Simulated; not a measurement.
The numbers below are computed, except where a source is named.
The lanthanum ion La3+, configuration [Xe]. Level of theory: scalar-relativistic Kohn-Sham, r2SCAN, spin-polarised, spherical densities, finite nucleus; meta-GGA in the generalised Kohn-Sham scheme; Fermi nuclear charge, rms radius 4.855 fm (a radial shooting solver on a logarithmic mesh with Libxc functionals).

Unscreened Slater integrals over Kohn-Sham orbitals (hartree). They are taken over the spin-up orbitals.

| integral | value |
|---|---|
| F0(5p,5p) | 0.51237 |
| F2(5p,5p) | 0.27882 |
| F0(5p,5s) | 0.54225 |
| G1(5p,5s) | 0.36696 |
| F0(5p,4d) | 0.63595 |
| F2(5p,4d) | 0.18595 |
| G1(5p,4d) | 0.053769 |
| G3(5p,4d) | 0.052193 |
| F0(5p,4p) | 0.64385 |
| F2(5p,4p) | 0.16876 |
| G0(5p,4p) | 0.033112 |
| G2(5p,4p) | 0.042988 |
| F0(5s,5s) | 0.58011 |
| F0(5s,4d) | 0.70682 |
| G2(5s,4d) | 0.079478 |
| F0(5s,4p) | 0.71717 |
| G1(5s,4p) | 0.053677 |
| F0(4d,4d) | 1.1739 |
| F2(4d,4d) | 0.59871 |
| F4(4d,4d) | 0.40047 |
| F0(4d,4p) | 1.2300 |
| F2(4d,4p) | 0.63197 |
| G1(4d,4p) | 0.80382 |
| G3(4d,4p) | 0.50247 |
| F0(4p,4p) | 1.2959 |
| F2(4p,4p) | 0.68209 |

Run time: the run behind this took 0.17 s of wall time on one thread (processor not recorded).
